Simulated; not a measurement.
A series of barriers

1,2-elimination: in every member these bonds form or tighten: H–N; these break or loosen: H–N, N–Si. Only the spectator groups change.

Gas-phase electronic energies, without zero-point energy, by CCSD(T) at an estimated basis limit (MP2 extrapolated from triple and quadruple zeta, plus CCSD(T) − MP2 in triple zeta); the program, def2-TZVPP and QZVPP, frozen cores, on PBE0-D4/def2-TZVP structures. Extrapolation: Hartree–Fock as exp(−7.88 √X), correlation as X^−2.97. All energies, in eV, count from the reactant; the end structure is reached by relaxing down from the saddle. Brackets give SMILES, or, where every atom is bracketed, only which atoms are joined. Steps whose reference was doubtful or whose search ended elsewhere are left out.

| reactants | products | saddle | end structure | saddle by PBE0-D4/TZ |
| --- | --- | --- | --- | --- |
| SiN₂H₄Cl₂ ([NH2][Si]([NH2])([Cl])[Cl]) | SiNHCl₂ ([NH][Si]([Cl])[Cl]) + NH₃, still joined by a dative N–Si bond | 2.334 | 1.898 | 2.221 |
| SiN₂H₄F₂ ([NH2][Si]([NH2])([F])[F]) | SiNHF₂ ([NH][Si]([F])[F]) + NH₃, still joined by a dative N–Si bond | 2.432 | 1.986 | 2.309 |
| CH₈N₂Si ([CH3][SiH]([NH2])[NH2]) | CH₅NSi ([CH3][SiH][NH]) + NH₃, still joined by a dative N–Si bond | ? | 2.042 | 2.181 |
| CH₈N₂Si ([CH3][NH][SiH2][NH2]) | CH₅NSi ([CH3][N][SiH2]) + NH₃, still joined by a dative N–Si bond | 2.330 | 2.132 | 2.204 |
| Si₂N₂H₈ ([NH2][SiH]([NH2])[SiH3]) | Si₂NH₅ ([NH][SiH][SiH3]) + NH₃, still joined by a dative N–Si bond | 2.249 | 1.992 | 2.156 |

**Question.** Fit a straight line of the saddle against the PBE0-D4 saddle to the 4 complete rows, and use it to predict the missing value.

**Answer.** Means: x̄ = 2.223, ȳ = 2.336. Σ(x − x̄)(y − ȳ) = 0.0142 and Σ(x − x̄)² = 0.01225, so the slope is 1.160 (correlation 0.99). For x = 2.181: y = 2.336 + 1.160 × (2.181 − (2.223)) = 2.287 eV. The calculation gives 2.291 eV, so the line misses by 0.004 eV.

**Question.** With the table complete, does the saddle's height follow the energy of the end structure?

**Answer.** Hardly: the correlation over these 5 members is only -0.11.

**Question.** How do the PBE0-D4 saddles lie against the coupled-cluster estimate?

**Answer.** All lower, by 0.093 to 0.126 eV.

The T1 diagnostic stays at or below 0.015.

For scale, one of the runs: CCSD(T)/def2-TZVPP, 258 basis functions, launched by `dft run in.yaml --threads 4 --pin off --events-out ev --progress --plain --max-ram 9574MiB`. Hardware: 4 CPU threads of an Arm Neoverse V2, shared host. Wall time 2 min; peak host memory 5.6 GiB.
